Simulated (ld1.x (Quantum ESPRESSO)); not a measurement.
**astatine TM: all-electron and pseudo phase curves**

astatine, norm-conserving Troullier–Martins (Kleinman–Bylander form), made with ld1.x (Quantum ESPRESSO) 7.5 (PBE, fully relativistic). Core [Xe] 4f14 5d10, reference 6s2 6p5. Waves: 6s (bound): rc 1.85 bohr; 6p (bound): rc 2.15 bohr; 6d channel at 0.3 Ry: rc 2.20 bohr. Local part: all-electron potential smoothed inside 1.45 bohr (lloc = -1). Core correction: none.

Open shells are filled in proportion to 2j + 1 (rel_dist='average').

The phase is arctan(r·u′/u) with u = r·R(r), unwrapped; energies in Ry, scanned from -3 to 5 Ry. A pole is an energy at which the radial function vanishes at the test radius. The pseudo phase is shifted by a multiple of π to meet the all-electron one at the reference energy, and phase errors are pseudo minus all-electron; the curves can meet again beyond the range given. Levels narrower than the energy grid can be missing from the lists of poles.

| channel | radius (bohr) | reference energy (Ry) | poles, all-electron | poles, pseudo | unbroken range about the reference energy with phases within 0.05 rad | phase error 1 Ry above the reference energy (rad) |
| --- | --- | --- | --- | --- | --- | --- |
| s | 2.40 | -1.41 | -0.06 | -0.08 | below 2.4 | -0.002 |
| p1/2 | 2.40 | -0.65 | 1.38 | -1.98, 1.42 | above -1.7 | +0.004 |
| p3/2 | 2.40 | -0.43 | 2.31 | 2.24 | below 4.6 | -0.001 |
| d3/2 | 2.40 | 0.30 | -2.96 | 0.58 | -2.0 to 0.5 | -2.723 |
| d5/2 | 2.40 | 0.30 | -2.65 | none | -1.4 to 0.4 | +0.325 |

Note: ghost states, extra bound levels that the all-electron valence spectrum of the same l lacks: s at -157.0 eV, p3/2 at -48.1 eV, p1/2 at -27.1 eV. A true bound ghost makes a file unfit for plane-wave use.

Phases in the p1/2 channel:

| E (Ry) | all-electron | pseudo |
| --- | --- | --- |
| -3.00 | 1.243 | 4.375 |
| -2.76 | 1.216 | 4.345 |
| -2.52 | 1.181 | 4.304 |
| -2.28 | 1.137 | 4.240 |
| -2.04 | 1.076 | 3.920 |
| -1.80 | 0.989 | 1.049 |
| -1.56 | 0.855 | 0.884 |
| -1.32 | 0.634 | 0.652 |
| -1.08 | 0.256 | 0.266 |
| -0.84 | -0.281 | -0.279 |
| -0.60 | -0.756 | -0.756 |
| -0.36 | -1.050 | -1.049 |
| -0.12 | -1.223 | -1.221 |
| 0.12 | -1.332 | -1.329 |
| 0.36 | -1.407 | -1.403 |
| 0.60 | -1.461 | -1.457 |
| 0.84 | -1.503 | -1.499 |
| 1.08 | -1.536 | -1.532 |
| 1.32 | -1.565 | -1.560 |
| 1.56 | -1.589 | -1.585 |
| 1.80 | -1.611 | -1.606 |
| 2.04 | -1.631 | -1.627 |
| 2.28 | -1.651 | -1.646 |
| 2.52 | -1.669 | -1.664 |
| 2.76 | -1.688 | -1.683 |
| 3.00 | -1.708 | -1.702 |
| 3.24 | -1.728 | -1.723 |
| 3.48 | -1.750 | -1.745 |
| 3.72 | -1.775 | -1.769 |
| 3.96 | -1.803 | -1.798 |
| 4.20 | -1.836 | -1.831 |
| 4.44 | -1.876 | -1.872 |
| 4.68 | -1.925 | -1.925 |
| 4.92 | -1.990 | -1.995 |

The calculation behind this took 3.8 s of wall time on one thread (processor not recorded).
